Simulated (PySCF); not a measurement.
CH$_{4}$OZn (SMILES [CH3][Zn][OH]), singlet, at a GFN2-xTB geometry (such geometries of metal compounds can be far from the true shape). Base run: B3LYP/6-31G** (PySCF).

Input for PySCF:
```python
from pyscf import gto, scf, dft

mol = gto.Mole()
mol.atom = '''
    Zn   -0.01725634    0.01469602    0.17610893
    C    -0.16999058    1.58529776   -1.03868649
    H    -0.89438198    2.31293583   -0.69757834
    H    -0.47857034    1.23277719   -2.01677520
    H     0.78322230    2.08823604   -1.14561464
    O     0.23277667   -1.66790958    0.45013089
    H     0.26515014   -2.24333970    1.20777220
'''
mol.basis = '6-31g**'
mol.verbose = 4
mol.build()

mf = dft.RKS(mol)
mf.xc = 'b3lyp'
mf.kernel()
mf.analyze()
```

Variants of this job, named by their change:

```
change                                                           ΔE vs base (kcal/mol)  <S^2>  SCF cycles        outcome
---------------------------------------------------------------  ---------------------  -----  ----------  -------------
base                                                                             0.000  0.000          10      converged
charge = -1; multiplicity = 2                                                    26.53  0.751          13      converged
charge = 0; multiplicity = 3                                                     120.0  2.008          24      converged
reference = unrestricted                                                         0.000  0.000          10      converged
charge = 1; multiplicity = 4                                                     350.7  3.755          18      converged
charge = 2; multiplicity = 1                                                     650.9  0.000          27      converged
charge = 0; multiplicity = 3; reference = restricted open-shell                      -      -          48  not converged
charge = 1; multiplicity = 2                                                     230.3  0.766          27      converged
charge = 1; multiplicity = 2; reference = restricted open-shell                      -      -          32  not converged
charge = 0; multiplicity = 5                                                     259.4  6.005          19      converged
```

Open shells are given as the SCF converged; they aren't shown to be the lowest states, and a large step between rows can be another state.

All states are at the same geometry, so the differences are vertical. Another spin state of an ion may lie lower. Anions depend strongly on diffuse functions, and one that lies above the neutral species isn't bound at this level. A row whose <S^2> is well above S(S+1) is a mixture of spin states.
